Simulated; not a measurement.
H3CdClOSi (SMILES [SiH3][O][Cd][Cl]), singlet, geometry from GFN2-xTB (such geometries of metal compounds can be far from the true shape) (core potentials on Cd).

The input:
Input:
```yaml
crystal:
  periodic: [false, false, false]
  atoms:
    - {symbol: Cd, position_ang: [-0.43217152, 0.38385747, -0.05130467]}
    - {symbol: Cl, position_ang: [-1.18071936, 0.73951653, 2.02571317]}
    - {symbol: O, position_ang: [1.06912714, -0.82245661, -0.36626340]}
    - {symbol: Si, position_ang: [1.85719022, -1.40599719, -1.64486770]}
    - {symbol: H, position_ang: [0.92688618, -2.14896909, -2.51849692]}
    - {symbol: H, position_ang: [2.88213235, -2.28192124, -1.07489419]}
    - {symbol: H, position_ang: [2.45376355, -0.30243558, -2.42285326]}
basis:
  gaussian:
    orbitals: def2-SV_P_.json
hamiltonian:
  xc: pbe
```
The basis file holds def2-SV(P) in the JSON format of the Basis Set Exchange.

Question: What does this run give for the total energy, number of basis functions?

Answer: 
```json
{
 "total_energy": "-993.7680 Eh",
 "number_of_basis_functions": "80"
}
```
